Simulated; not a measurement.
The numbers below are computed, except where a source is named.
Radius at which the density falls to 0.001 e/bohr^3 (bohr) across the periodic table, ions of charge +2 in their NIST ground configurations, period by period with the f blocks last; some elements are not shown. Level of theory: Dirac Kohn-Sham, PBE, spin-unpolarised, spherical densities, finite nucleus; open shells fill j = l - 1/2 first; Fermi nuclear charge, rms radius of each element as measured or else 0.836 A^(1/3) + 0.57 fm (a radial shooting solver on a logarithmic mesh with Libxc functionals).

Be 1.47  B 2.88  C 2.79  N 2.69  O 2.58  F 2.47  Ne 2.38
Mg 2.21  Al 3.38  Si 3.43  P 3.46  S 3.39  Cl 3.29  Ar 3.19
K 3.09  Ca 2.99  Sc 3.11  Ti 3.16  V 3.16  Cr 3.14  Mn 3.10  Fe 3.06  Co 3.02  Ni 2.97  Cu 2.93  Zn 2.89  Ga 3.30  Ge 3.41  As 3.56  Se 3.57  Br 3.54  Kr 3.48
Rb 3.41  Sr 3.34  Zr 3.64  Nb 3.64  Mo 3.60  Tc 3.55  Ru 3.49  Rh 3.43  Pd 3.36  Ag 3.30  Cd 3.24  In 3.57  Sn 3.69  Sb 3.86  Te 3.90  I 3.90  Xe 3.86
Cs 3.80  Ba 3.74  Lu 4.05  Hf 3.70  Ta 3.74  W 3.73  Re 3.70  Os 3.66  Ir 3.61  Pt 3.56  Au 3.51  Hg 3.46  Tl 3.61  Pb 3.68  Bi 3.85  Po 3.91  At 3.98  Rn 3.99
Fr 3.97  Ra 3.93  Lr 4.03  Rf 4.26  Db 4.09  Sg 4.06  Bh 4.02  Hs 3.98
La 3.92  Ce 3.68  Pr 3.64  Nd 3.60  Pm 3.57  Sm 3.53  Eu 3.50  Gd 3.69  Tb 3.43  Dy 3.40  Ho 3.38  Er 3.35  Tm 3.33  Yb 3.30
Ac 4.54  Th 4.13  Pa 4.09  U 3.85  Np 3.81  Pu 3.76  Am 3.72  Cm 3.68  Bk 3.64  Cf 3.60  Es 3.56  Fm 3.53  Md 3.49  No 3.46

Cost: 103 timed runs behind this needed 0.03 to 4.7 s of wall time each (median 0.11 s), on one thread (processor not recorded).
